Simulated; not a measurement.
Values are calculated unless marked as measured or tabulated.
Q: Orbital eigenvalues (eV) of the francium ion Fr+, [Rn], of relativity; Dirac values are averaged over j with weights 2j + 1. Spin-unpolarised spherical Kohn-Sham, PBE, point nucleus unless stated (finite: rms radius 5.6951 fm), a radial shooting solver on a logarithmic mesh with Libxc functionals. A level marked "c x" has the speed of light scaled by that factor and shares open shells by 2j + 1; other Dirac levels either fill j = l - 1/2 first or share by 2j + 1.

shell  non-rel.
3s      -3760.6
3p      -3504.9
3d      -3027.6
4s      -900.34
4p      -785.16
4d      -571.37
4f      -278.02
5s      -182.13
5p      -140.23
5d      -69.019
6s      -27.536
6p      -17.333

Give the values at the level "Dirac, c x 1.25".

A: 
shell  Dirac, c x 1.25  change of magnitude (%)
3s             -4225.6                   +12.37
3p             -3686.3                    +5.17
3d             -3012.1                    -0.51
4s             -1019.8                   +13.27
4p             -827.85                    +5.44
4d             -563.96                    -1.30
4f             -259.46                    -6.68
5s             -207.13                   +13.73
5p             -146.47                    +4.45
5d             -65.050                    -5.75
6s             -30.872                   +12.12
6p             -17.502                    +0.97

Of two timed runs behind this, the shorter took 0.1 s of wall time and the longer 0.15 s, on one thread (processor not recorded).
